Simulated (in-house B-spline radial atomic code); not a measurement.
# Hs XCIV (Hs93+): [Ne] 3s2 3p3

Level of theory: Dirac-Hartree-Fock, average of configuration, Fermi nucleus of rms radius 5.96664 fm; calculated with a radial B-spline atomic code at the basis-set limit.

Z_r = [3n² - l(l+1)]/(2<r>); Z_e = n√(-2ε); the last column is Slater's effective charge. Values are occupation-weighted means over j. An effective charge above Z reflects the relativistic contraction of the inner shells.

```
shell  electrons   ε (eV)  <r> (bohr)     Z_r     Z_e  Slater
   1s          2  -184440     0.01051  142.70  116.43  107.70
   2s          2   -44567     0.04278  140.27  114.47  103.85
   2p          6   -37618     0.04178  119.67  105.16  103.85
   3s          2   -17656      0.1077  125.32  108.07   97.80
   3p          3   -15678      0.1118  111.82  101.84   97.80
```

The least bound orbital is 3p3/2 at -14860 eV, and it is also the most diffuse (<r> = 0.118 bohr).

Spin-orbit splittings of the orbital energies (j = l + 1/2 above j = l - 1/2 when positive): 2p 9018 eV, 3p 2465 eV.

For the 1s electron the small component carries 18.8 % of the norm, the zero-frequency Breit interaction raises the level by 880.9 eV, self-energy by 703.2 eV, and vacuum polarisation lowers it by 229.8 eV.

The density falls to 0.001 bohr⁻³ at 0.375 bohr; Σ<r²> = 0.088907 bohr² gives, by the non-relativistic formula and without the paramagnetism of open shells, a Langevin diamagnetic susceptibility of -0.07041×10⁻⁶ cm³/mol.

Cost: a run of the calculation behind this took 0.37 s of wall time on one thread (processor not recorded).
